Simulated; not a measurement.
Results of a calculation; reference values are marked as such.
Coulomb parameter of the 5f shell of neutral berkelium in the model configuration [Rn] 5f7.5 7s2 7p1.5, as a second difference U = [E(n + 0.5) + E(n - 0.5) - 2 E(n)] / (0.5)^2 with all orbitals relaxed. "Bare": the charge of the atom changes with n. "Screened": the 7p shell takes up the change at fixed total charge, which measures U(5f,5f) + U(7p,7p) - 2 U(5f,7p). Level of theory: scalar-relativistic Kohn-Sham, BLYP, spin-unpolarised, spherical densities, point nucleus (a radial shooting solver on a logarithmic mesh with Libxc functionals).

start: configuration [Rn] 5f7.5 7s2 7p1.5; E - E(n) (eV) 0.000
bare +0.5: configuration [Rn] 5f8 7s2 7p1.5; E - E(n) (eV) -5.347
bare -0.5: configuration [Rn] 5f7 7s2 7p1.5; E - E(n) (eV) 8.278
screened +0.5: configuration [Rn] 5f8 7s2 7p1; E - E(n) (eV) -4.883
screened -0.5: configuration [Rn] 5f7 7s2 7p2; E - E(n) (eV) 6.440

U(bare) = 11.723 eV, U(screened by 7p) = 6.231 eV, against the Slater integral F0(5f,5f) = 21.545 eV with frozen orbitals. The step up makes a negative ion, whose loosely bound charge lowers the bare value.

Timing: 5 timed runs behind this took 0.21 to 0.22 s of wall time each (median 0.22 s), on one thread (processor not recorded).
